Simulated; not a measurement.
AlMe2(OH) (C2H7AlO). Charge 0, multiplicity 3. Geometry PBE-D4/def2-SVP, that of the neutral singlet; atoms count from 1.

```xyz
11

Al   -0.007    0.348   -0.130
C    -1.423   -0.196    1.118
H    -1.240   -1.190    1.575
H    -2.404   -0.246    0.597
H    -1.544    0.542    1.939
C     1.446   -0.828   -0.732
H     2.424   -0.472   -0.343
H     1.533   -0.829   -1.839
H     1.320   -1.879   -0.398
O    -0.041    1.928   -0.724
H    -0.063    2.822   -1.063
```

At PBE0-D4/def2-TZVP a singlet of charge 0 lies 5.55 eV below the triplet at the same geometry.

**Question.** Estimate the Mulliken populations from the PBE0/def2-TZVP orbitals of the program.

**Answer.** 
```tsv
atom	charge (e)	spin (α − β)
Al1	0.09	1.01
C2	-0.46	0.39
H3	0.17	0.00
H4	0.18	0.01
H5	0.18	0.01
C6	-0.46	0.39
H7	0.18	0.01
H8	0.18	0.01
H9	0.17	0.00
O10	-0.53	0.19
H11	0.32	-0.01
```
Mulliken values and Mayer orders depend strongly on the basis.

**Question.** Where does the spin sit?

**Answer.** Summed by element: Al 1.01, C 0.78, H 0.02, O 0.19, of 2 unpaired in all. Largest on single atoms: Al1 1.01, C2 0.39, C6 0.39.

**Question.** And the Mayer bond orders between bonded heavy atoms (over 0.3)?

**Answer.** Al1–C2 0.81 (1.96 Å); Al1–C6 0.81 (1.96 Å); Al1–O10 1.06 (1.69 Å).
